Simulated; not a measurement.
Consider the redistribution: `BB[SiH3]` + `N=C[SiH2]CBr` → `N=CB[SiH3]` + `B[SiH2]CBr`.

Program: an electronic-structure code. Geometries: PBE0-D4/def2-TZVP. ΔE: electronic, gas phase. CBS: MP2 limit from def2 TZ/QZ plus the TZ coupled-cluster correction, frozen cores. Functionals use def2-TZVPP. For Br outer-core shells are correlated without core-valence functions, which leaves a few kJ/mol of doubt a bond. Scalar relativity is left out up to krypton. One conformer a species, not always the lowest.

`BB[SiH3]`:

Cartesian coordinates in Å:
```
B 1.097 0.810 1.070
B 0.303 -0.519 0.635
Si -0.884 -0.358 -0.998
H 2.169 1.087 0.604
H 0.606 1.633 1.793
H 0.315 -1.600 1.148
H -0.430 -1.348 -2.015
H -2.282 -0.693 -0.603
H -0.893 0.987 -1.633
```

`N=C[SiH2]CBr`:

Z-matrix (Å, degrees):
```
Si
C 1 1.890
C 1 1.873 2 108.1
H 1 1.485 2 110.7 3 122.0
H 1 1.491 2 108.2 3 -118.9
N 2 1.269 1 117.4 3 24.6
H 2 1.100 1 120.3 3 -156.5
Br 3 1.946 1 109.3 2 72.5
H 3 1.088 1 113.5 2 -168.3
H 3 1.089 1 110.6 2 -44.4
H 6 1.022 2 112.1 1 178.9
```

`N=CB[SiH3]`:

Cartesian coordinates in Å:
```
N 0.727 1.674 -1.520
C 0.914 0.969 -0.472
B 0.303 -0.462 -0.490
Si -0.962 -1.111 0.942
H 1.009 2.645 -1.376
H 1.360 1.391 0.441
H 0.546 -1.180 -1.414
H -1.140 -0.159 2.073
H -2.295 -1.362 0.324
H -0.462 -2.404 1.493
```

`B[SiH2]CBr`:

Cartesian coordinates in Å:
```
B 0.495 -1.844 0.281
Si -0.563 -0.231 -0.291
C 0.278 1.403 0.126
Br -0.810 2.908 -0.457
H 1.550 -1.781 0.840
H 0.058 -2.936 0.058
H -0.783 -0.289 -1.763
H -1.894 -0.264 0.379
H 0.427 1.527 1.198
H 1.242 1.508 -0.371
```

(1) Is it downhill or uphill in electronic energy at CCSD(T)/CBS, and by how much? (Estimate.)

(2) What do these levels give: PBE-D4, r2SCAN-D4, PBE0-D4, ωB97X-V, CCSD/def2-TZVPP, CCSD(T)/def2-TZVPP? (An estimate is asked.)

Largest T1 diagnostic among the species: 0.015.

Answers

(1) Computed: Uphill: ΔE = +26.0 kJ/mol.

(2) The program gave: PBE-D4 33.5, r2SCAN-D4 34.7, PBE0-D4 30.1, ωB97X-V 27.8, CCSD/def2-TZVPP 22.5, CCSD(T)/def2-TZVPP 23.8 kJ/mol.

From PBE to PBE0 (25 % exact exchange), in def2-TZVPP and without D4, ΔE moves by −3.0 kJ/mol. The D4 term adds +5.0 kJ/mol with B3LYP and +2.7 kJ/mol with PBE0; it sums over pairs of atoms, weighted by their polarisabilities, and B3LYP, whose exchange is more repulsive, gets the larger term.

B3LYP here is the variant with VWN-RPA as its local correlation; programs differ in this.

Wall times of runs on species here (9 to 11 atoms): PBE-D4/def2-TZVPP single point (4 runs), 1.4 to 6 s each on 2 to 4 threads; PBE0-D4/def2-TZVPP single point (4 runs), 1.6 to 5.5 s each on 2 to 4 threads; r2SCAN-D4/def2-TZVPP single point (4 runs), 2 to 9.5 s each on 2 to 4 threads; PBE0-D4/def2-TZVP relaxation (4 runs), 17 s to 2.4 min each on 2 to 4 threads; PBE0-D4/def2-TZVP vibrational analysis (2 runs), 47 s to 4 min each on 2 threads; CCSD(T)/def2-TZVPP single point (4 runs), 16 s to 5.7 min each on 2 to 4 threads. They ran on various Arm Neoverse and Intel Xeon processors. The hosts were shared, so the times are rough. The program was a development build.
